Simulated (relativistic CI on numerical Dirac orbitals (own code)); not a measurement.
# Fm VII: sensitivity of the levels to the model

Base calculation: Dirac-Coulomb-Breit CI, orbitals from a KLI potential per configuration, QED by a radiative potential, unscaled Slater integrals.

Configuration list (outside the closed core [Xe] 4f14 5d10): 5f⁸6s²6p⁶, 5f⁹6s²6p⁵, 5f⁷6s²6p⁶7s, 5f⁹6s6p⁶, 5f⁹6p⁶7s. The list is cut by size and lacks configurations that can hold low levels.

Variants: (1) QED terms removed. Shifts of the energy above 5f⁸6s²6p⁶ ⁷F6, in cm⁻¹, for the lowest level and the first level of each name with at least 55 % of one term (blank where a level changes its place among those of its configuration and J or its character, or is not in the variant):

```tsv
Level	Base	Δ(1)
5f⁸6s²6p⁶ ⁷F6	0.0	0.0
5f⁸6s²6p⁶ ⁷F5	8102.1	-42.8
5f⁸6s²6p⁶ ⁷F3	11895.6	-43.1
5f⁸6s²6p⁶ ⁷F1	15077.3	-53.4
5f⁸6s²6p⁶ ⁷F0	15444.9	-49.6
5f⁸6s²6p⁶ ⁵L10	29615.2	-23.3
5f⁸6s²6p⁶ ⁵L9	34278.4	-36.4
5f⁸6s²6p⁶ ⁵G2	35397.9	-30.9
5f⁸6s²6p⁶ ³O11	53778.7	-66.5
5f⁸6s²6p⁶ ³O12	53985.5	-69.1
5f⁸6s²6p⁶ ⁵D0	55400.0	-43.9
```

At this charge configurations can still be misplaced by up to about 7 % of their energy. Terms inside the open d or f shell come out 10 to 20 % too wide with unscaled integrals. Levels and lines within the n = 5 or 6 shells can be off by up to 10 % or somewhat more, and those that change n by about 2 %, since core polarisation is missing.

Ionisation energy from the two ground configurations alone: base 92.58 eV; QED terms removed 92.53 eV. The NIST ASD value (theoretical) is 93 eV.

LS names give the leading component of a level, which can be under half, so a name can repeat, a term be missing and a line seem to break the LS rules.

Cost: of two timed runs behind this, the shorter needed 2.6 s of wall time and the longer 3 s, on one thread (processor not recorded).
